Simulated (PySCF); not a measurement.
# `O(CC)[C@@]1(C)C[C@@H]1O`, C6H12O2

Geometry:
```csv
atom,x (Å),y (Å),z (Å)
C1,-2.788,0.645,-0.739
C2,-1.620,0.373,0.196
O3,-0.660,-0.393,-0.514
C4,0.598,-0.480,0.087
C5,0.674,-1.307,1.351
C6,1.743,-0.526,-0.888
C7,1.510,0.714,-0.062
O8,2.375,1.031,0.981
H9,-2.450,1.204,-1.607
H10,-3.553,1.216,-0.220
H11,-3.211,-0.296,-1.079
H12,-1.169,1.316,0.535
H13,-1.968,-0.180,1.080
H14,0.043,-0.876,2.125
H15,1.695,-1.324,1.716
H16,0.340,-2.323,1.147
H17,1.504,-0.483,-1.939
H18,2.585,-1.152,-0.637
H19,1.112,1.579,-0.589
H20,3.235,1.274,0.617
```

Level of theory: PySCF 2.14.0, TDDFT LC-wPBE/def2-SVPD circular dichroism and optical rotation, one conformer, gas phase. Geometry: GFN2-xTB.

The molecule is flexible and this is one conformer; a measurement averages over conformers.

(1) What are the CIP labels of the stereocentres?

(2) Which excitations and rotatory strengths does the calculation give?

## Answers

(1) C4 S, C7 S.

(2) Rotatory strengths R in 10⁻⁴⁰ esu² cm², velocity form and length form (origin at the centre of mass); f in length form.
| state | E (eV) | λ (nm) | f | R (velocity) | R (length) | main |
| --- | --- | --- | --- | --- | --- | --- |
| 1 | 7.49 | 166 | 0.007 | -22.9 | -21.3 | HOMO−1→LUMO 0.52, HOMO−2→LUMO 0.14 |
| 2 | 7.84 | 158 | 0.009 | -15.2 | -15.3 | HOMO→LUMO 0.70 |
| 3 | 8.29 | 150 | 0.002 | +11.5 | +12.0 | HOMO→LUMO+1 0.58, HOMO−2→LUMO 0.09 |
| 4 | 8.54 | 145 | 0.022 | -11.5 | -11.0 | HOMO→LUMO+2 0.55, HOMO→LUMO+4 0.15 |
| 5 | 8.68 | 143 | 0.005 | -14.9 | -15.5 | HOMO−1→LUMO+2 0.35, HOMO−1→LUMO+4 0.24 |
| 6 | 8.78 | 141 | 0.031 | +0.2 | -0.7 | HOMO→LUMO+3 0.14, HOMO−1→LUMO+2 0.13 |
| 7 | 8.80 | 141 | 0.019 | -2.0 | -2.3 | HOMO→LUMO+3 0.49, HOMO−1→LUMO+2 0.14 |
| 8 | 9.11 | 136 | 0.059 | +2.7 | +2.6 | HOMO→LUMO+8 0.20, HOMO→LUMO+5 0.14 |

For state 6 the two forms differ in sign, so the sign of R isn't settled.

Among the states computed, the strongest CD band (largest |R|) is state 1. The largest dissymmetry factor in size, g = 4R/(D+G), with D and G the electric and magnetic dipole strengths, is +0.08 for state 3 (velocity form, f = 0.002), among bands with |R| over 0.5. The mirror image has the same energies and oscillator strengths and all R with the opposite sign.

Run time: the PySCF run behind this (20 atoms in its input) took 2.2 min (wall time) on one thread of Intel Xeon Platinum 8259CL, with a peak memory of 1 GiB. The host was shared, so the time is rough.
